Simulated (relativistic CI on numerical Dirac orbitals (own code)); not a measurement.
Method of calculation: Dirac-Coulomb-Breit CI, separate exchange-only KLI orbitals for each configuration, model QED (radiative potential, 1s self-energy scaled to tabulated hydrogen-like ionisation energies), unscaled Slater integrals (own radial code, finite nucleus).

Configuration list (outside the closed core [Ar] 3d10): 4s2.4p6.4d10.4f3, 4s2.4p6.4d9.4f4, 4s2.4p5.4d10.4f4, 4s2.4p6.4d10.4f2.5s, 4s2.4p6.4d10.4f2.5p, 4s2.4p4.4d10.4f5, 4s2.4p6.4d10.4f.5s2, 4s.4p6.4d10.4f4, 4s2.4p6.4d9.4f3.5s, 4s2.4p6.4d10.4f.5s.5p, 4s2.4p6.4d10.4f2.5d, 4s2.4p6.4d9.4f2.5s2, 4s2.4p6.4d9.4f3.5p, 4s2.4p6.4d10.4f.5s.5d, 4s2.4p6.4d10.4f.5p2, 4s2.4p6.4d10.4f2.5f, 4p6.4d10.4f5, 4s2.4p6.4d10.4f2.5g, 4s2.4p6.4d10.4f.5p.5d, 4s2.4p6.4d10.4f2.6s, 4s2.4p5.4d10.4f3.5s, 4s2.4p5.4d10.4f2.5s2, 4s2.4p6.4d10.4f.5d2, 4s2.4p6.4d10.4f2.6p, 4s2.4p6.4d10.4f2.6d, 4s2.4p6.4d10.4f2.6g, 4s.4p6.4d10.4f2.5s2, 4s2.4p6.4d10.4f2.7s, 4p6.4d10.4f4.5s. Levels of other configurations are missing.

At this charge energies of transitions that change n are usually good to better than 1 %, and those within a shell (Δn = 0) to a few per cent.

Outline of the computed level scheme of Bh LIX. Lowest level of each configuration: 4s2.4p6.4d10.4f3 4I°_9/2 at 0.000 eV; 4s2.4p6.4d9.4f4 4H_9/2 at 376.323 eV.

Some strong electric-dipole decays among the lowest 45 levels: 4s2.4p6.4d9.4f4 4H_9/2 → 4s2.4p6.4d10.4f3 4I°_9/2 (6.6e+09 s⁻¹); 4s2.4p6.4d9.4f4 4H_7/2 → 4s2.4p6.4d10.4f3 4G°_5/2 (3.4e+09 s⁻¹).

LS names give the leading component of a level, which can be under half, so a name can repeat, a term be missing and a line seem to break the LS rules.

The calculation behind this needed 21 s of wall time on one thread (processor not recorded).
